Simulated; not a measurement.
Start from `C#C[CH](Cl)[SnH3]` and change one atom or group to get `Cl[CH2][SnH3]`.

PBE0-D4/def2-TZVP geometries, multiplicity 1.

Elements past krypton have def2 core potentials.

| property | `C#C[CH](Cl)[SnH3]` |
| --- | --- |
| LUMO energy (PBE/def2-TZVPP) / eV | -1.51 |
| HOMO energy (PBE/def2-TZVPP) / eV | -6.20 |
| LUMO energy (B3LYP/def2-TZVPP) / eV | -0.75 |
| size of the dipole moment (B3LYP/def2-TZVPP) / D | 1.68 |
| LUMO energy (PBE0/def2-TZVPP) / eV | -0.51 |
| HOMO energy (B3LYP/def2-TZVPP) / eV | -7.13 |

Task: What does the change do to each property? (Best estimate.)

Result: Computed: 
```csv
property,`Cl[CH2][SnH3]`,shift
LUMO energy (PBE/def2-TZVPP) / eV,-1.04,0.47
HOMO energy (PBE/def2-TZVPP) / eV,-6.46,-0.26
LUMO energy (B3LYP/def2-TZVPP) / eV,-0.48,0.27
size of the dipole moment (B3LYP/def2-TZVPP) / D,1.65,-0.03
LUMO energy (PBE0/def2-TZVPP) / eV,-0.22,0.29
HOMO energy (B3LYP/def2-TZVPP) / eV,-7.48,-0.35
```

With PBE0 the HOMO falls by 0.37 eV and the LUMO rises by 0.29 eV, so the gap widens by about 0.66 eV. PBE moves the HOMO by -0.26 eV and ωB97M-V by -0.44 eV. Dipoles are sizes alone; their direction can turn.

B3LYP here is the variant with VWN-RPA as its local correlation; programs differ in this.

Positive LUMOs are unbound, so they and the gaps depend on the basis.

Wall times of runs on species here (8 to 10 atoms): PBE0-D4/def2-TZVPP single point (2 runs), 2.7 to 2.9 s each on 2 to 4 threads; B97M-V/def2-TZVPP single point, 9 s on 2 threads; PBE0-D4/def2-TZVP relaxation (2 runs), 23 to 35 s each on 2 to 4 threads; PBE0-D4/def2-TZVP vibrational analysis, 1.7 min on 2 threads. The processor was Arm Neoverse V2. The hosts were shared, and the program was a development build.
